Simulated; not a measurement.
The numbers below are computed, except where a source is named.
Tm62+, configuration [He] 2s2 2p3. Level of theory: scalar-relativistic Kohn-Sham, MS2 meta-GGA, spin-polarised, spherical densities, finite nucleus; open shells are filled with parallel spins first (spin-orbit coupling, left out, can overturn this in heavy ions); meta-GGA in the generalised Kohn-Sham scheme; Fermi nuclear charge, rms radius 5.2256 fm (a radial shooting solver on a logarithmic mesh with Libxc functionals).

Radial electron density D(r) = 4 pi r^2 rho(r):

r (bohr),D(r) (e/bohr),spin D(r)
0.002064,16.75,0.00948
0.002272,19.20,0.0127
0.002501,21.96,0.0170
0.002731,24.76,0.0224
0.003006,28.12,0.0303
0.003309,31.83,0.0410
0.003642,35.86,0.0557
0.004009,40.22,0.0758
0.004378,44.47,0.101
0.004819,49.36,0.137
0.005305,54.45,0.186
0.005839,59.65,0.253
0.006428,64.86,0.344
0.007019,69.53,0.454
0.007726,74.37,0.613
0.008505,78.77,0.825
0.009362,82.54,1.11
0.01031,85.49,1.48
0.01125,87.31,1.92
0.01239,88.19,2.53
0.01363,87.81,3.32
0.01501,86.12,4.33
0.01652,83.18,5.59
0.01819,79.15,7.15
0.01986,74.73,8.88
0.02186,69.48,11.1
0.02406,64.22,13.8
0.02649,59.49,16.8
0.02916,55.77,20.1
0.03184,53.62,23.4
0.03505,52.87,27.2
0.03858,53.79,30.8
0.04246,56.14,34.2
0.04674,59.35,37.0
0.05104,62.40,38.8
0.05618,65.00,39.6
0.06185,66.01,39.1
0.06808,64.76,37.2
0.07494,60.94,34.0
0.08183,55.27,30.1
0.09007,47.22,25.1
0.09915,38.06,19.8
0.1091,28.78,14.7
0.1201,20.29,10.3
0.1322,13.26,6.67
0.1444,8.347,4.18
0.159,4.620,2.31
0.175,2.317,1.16
0.1926,1.043,0.528
0.212,0.4167,0.213
0.2315,0.1604,0.0830
0.2548,0.04940,0.0260
0.2805,0.01302,0.00699

D(r) has 2 maxima, at r = 0.0126, 0.0618 bohr, and minima at 0.0348 bohr, inside which lie 2.20 electrons.

Time and hardware: the run behind this took 0.06 s of wall time on one thread (processor not recorded).
